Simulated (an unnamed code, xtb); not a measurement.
One start relaxed at several levels (xtb for GFN2-xTB, else the unnamed code in def2-TZVP with def2 ECPs; the unnamed code runs restricted): Sn(Me)2Cl2 (intended: SMILES [CH3][Sn]([CH3])([Cl])[Cl]), torsions set: C1-Sn2-C3-H9 = 120 deg, H6-C1-Sn2-C3 = 90 deg.

```xyz
11

C      1.1778     0.6047    -1.4735
Sn     0.0269    -0.6300    -0.0421
C     -1.2067     0.3188     1.5344
Cl     1.5164    -2.0756     1.0193
Cl    -1.3689    -2.0175    -1.2924
H      2.1611     0.7865    -1.0627
H      0.6581     1.5422    -1.6194
H      1.2484     0.0714    -2.4117
H     -2.2364     0.0118     1.3956
H     -1.1265     1.3963     1.4496
H     -0.8503    -0.0088     2.5029
```
Charge 0, spin multiplicity 1.

Saddle points are followed down their imaginary modes. Bonds are judged by distance (1.2 times the sum of covalent radii, 1.32 for bridging hydrogen, 1.5 where pieces are held stiffly; atoms across a flat four-ring of two O, N, S or halogen bridges, and doubly bridged s-block atoms, are not joined).

```tsv
level	first stationary point	lowering from it (kcal/mol)	final structure	point group	Cl–Sn bonds (Å)	C–Sn bonds (Å)	C–H bonds (Å)	lowest mode (cm⁻¹)	rough cost (core-s, shared machine)
GFN2-xTB	minimum	0.0	same bonds	C2	2.332	2.215	1.083 to 1.084	35	-
PBE	first-order saddle, 65i cm⁻¹	0.3	same bonds	C2v	2.362	2.147	1.096 to 1.097	66	1000
PBE0	minimum	0.0	same bonds	C2v	2.336	2.123	1.089 to 1.090	71	900
```
